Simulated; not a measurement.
Po83+, 1 electrons, occupied as 1s1.

Method: non-relativistic Kohn-Sham, LDA (Slater exchange, Perdew-Wang correlation), spin-unpolarised, spherical densities, point nucleus; relativity is left out, which matters for an element this heavy; without spin polarisation the odd electron is poorly described; computed with a radial shooting solver on a logarithmic mesh with Libxc functionals.

Energy parts (hartree):
total: -3519.7838
kinetic: 3519.6566
electron-nucleus: -7047.6505
Hartree: 26.2133
exchange-correlation: -18.0033

Orbitals (lengths in bohr, moments of r in powers of bohr):
orbital  occ.  eigenvalue (hartree)      <r>
1s          1             -3499.529  0.01788
2s          0             -867.9029  0.07177
2p          0             -866.1384  0.05989

The highest occupied level is 1s at -95227 eV. Summed over all electrons, <r^2> = 0.0004266 bohr^2, which gives a Langevin (diamagnetic) susceptibility term of -0.000338 x 10^-6 cm^3/mol. The electron density at the nucleus is 1.882e+05 e/bohr^3.

Cost: the run behind this took 0.02 s of wall time on one thread (processor not recorded).
